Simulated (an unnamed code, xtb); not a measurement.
# Ranking isomers of CHBrFSi−

8 gas-phase structures of CHBrFSi−, found in a search over its isomers (lower ones may exist). Each was relaxed with GFN2-xTB:

A. `F/[Si-]=C\Br`, a singlet
B. `F/[Si-]=C/Br`, a singlet
C. `F/[C-]=[SiH]/Br`, a singlet
D. `F/[SiH]=[C-]\Br`, a singlet
E. `F/C=[Si-]\Br`, a singlet
F. `F/[SiH]=[C-]/Br`, a singlet
G. `F/C=[Si-]/Br`, a singlet
H. `[H]/[C-]=[Si](/F)Br`, a singlet

Problem. Estimate their order in r2SCAN-D4/def2-SVPD energy at these geometries, lowest first.

Solution. Calculated order at r2SCAN-D4/def2-SVPD: A (0.000), B (0.062), H (0.233), G (0.430), E (0.451), D (1.647), F (1.821), C (2.704) eV. Less than 1 kcal/mol parts G and E, so the order within that pair means little.

Energies above the lowest of each column, in eV; the last columns are at B3LYP-D3(BJ)/def2-SVPD geometries and were run for some of them only (a dash: not run or not comparable):

| structure | GFN2-xTB | HF/STO-3G | r2SCAN-D4/def2-SVPD | B3LYP-D3(BJ)/def2-SVPD | CCSD(T)/def2-SVPD + ΔMP2/def2-TZVPPD |
| --- | --- | --- | --- | --- | --- |
| A | 0.793 | 0.947 | 0.000 | 0.000 | 0.000 |
| B | 0.654 | 0.968 | 0.062 | 0.058 | 0.061 |
| H | 0.000 | 2.449 | 0.233 | 0.411 | 0.240 |
| G | 0.544 | 0.000 | 0.430 | 0.447 | – |
| E | 0.815 | 0.023 | 0.451 | 0.464 | – |
| D | 0.758 | 3.407 | 1.647 | – | – |
| F | 0.544 | 3.391 | 1.821 | – | – |
| C | 0.999 | 2.867 | 2.704 | – | – |

CCSD(T)/def2-SVPD + ΔMP2/def2-TZVPPD puts A lowest of those it was run on; GFN2-xTB picks H, HF/STO-3G picks G. Frequencies (B3LYP-D3(BJ)/def2-SVPD) were run for A, B, H alone. ΔMP2 is the change of the MP2 energy from the smaller to the larger basis.

Over these structures GFN2-xTB departs from r2SCAN-D4/def2-SVPD by 0.758 eV on average once a common shift is removed. The r2SCAN-D4/def2-SVPD energy: about 2.1 s on a shared host (unnamed code).

Hardware for the timed runs behind this: 2 threads of Arm Neoverse V2. The machines were shared with other jobs. The unnamed code was a development build.
